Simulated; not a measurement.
Species: Np LXXVII. Configuration: [Ne] 3s2 3p5.

Calculated with a radial shooting solver on a logarithmic mesh with Libxc functionals: Dirac Kohn-Sham, exchange-only PBE, spin-unpolarised, spherical densities, finite nucleus; open shells fill j = l - 1/2 first; Fermi nuclear charge, rms radius 5.7436 fm.

Energy parts (Ry):
total: -43127.8489
kinetic: 55822.8378
electron-nucleus: -102265.1354
Hartree: 3790.6671
exchange: -476.2184

Orbitals (lengths in bohr, moments of r in powers of bohr; r(max) is where P^2 peaks):
| orbital | occ. | eigenvalue (Ry) | r(max) |
|---|---|---|---|
| 1s1/2 | 2 | -9229.715 | 0.007972 |
| 2s1/2 | 2 | -2123.571 | 0.04759 |
| 2p1/2 | 2 | -2072.734 | 0.03383 |
| 2p3/2 | 4 | -1770.770 | 0.04276 |
| 3s1/2 | 2 | -840.0928 | 0.1299 |
| 3p1/2 | 2 | -820.8518 | 0.1196 |
| 3p3/2 | 3 | -740.0135 | 0.1354 |

The highest occupied level is 3p3/2 at -10068.4 eV. The electron density at the nucleus is 6.721e+06 e/bohr^3.

Cost: the run behind this took 0.04 s of wall time on one thread (processor not recorded).
